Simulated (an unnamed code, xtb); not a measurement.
Final energies of [Si(Me)2]+, multiplicity 2 in kcal/mol relative to the start "all coordinates scaled by 0.88", each level at its own relaxed geometry (xtb for GFN2-xTB, else the unnamed code in def2-TZVP; the unnamed code runs unrestricted). A star marks a level that ends at another structure (bonds, symmetry or shape) than PBE0. An optimiser finds the nearest stationary point, so a lower structure may exist.

GFN2-xTB has no spin polarisation.

The structure taken as zero, at PBE0/def2-TZVP:

```xyz
9

Si    -0.4127     0.1860     0.8204
C      0.6010     1.4788     0.0082
H      0.4535     2.4707     0.4361
H      0.3838     1.4833    -1.0670
H      1.6536     1.1868     0.1418
C     -0.6322    -1.4645     0.0549
H      0.3272    -1.8019    -0.3558
H     -1.3346    -1.3342    -0.7823
H     -1.0396    -2.2051     0.7436
```
Charge +1, spin multiplicity 2.

```tsv
start	ends at PBE0 as	GFN2-xTB	PBE	PBE0
all coordinates scaled by 0.88	same bonds (C2)	0.0	0.0	0.0
positions of Si1 and C2 exchanged	lost Si–C, C–H, C–H, C–H; formed Si–H, Si–H, Si–H, C–C (bonds: 1 C–C, 3 C–H, 1 C–Si, 3 H–Si) (Cs)	3.6*	19.7*	62.2
```

* positions of Si1 and C2 exchanged, GFN2-xTB: lost Si–C, C–H, C–H; formed Si–H, Si–H, C–C (bonds: 1 C–C, 4 C–H, 1 C–Si, 2 H–Si) (Cs).
* positions of Si1 and C2 exchanged, PBE: lost Si–C, C–H, C–H; formed Si–H, Si–H, C–C (bonds: 1 C–C, 4 C–H, 1 C–Si, 2 H–Si) (Cs).
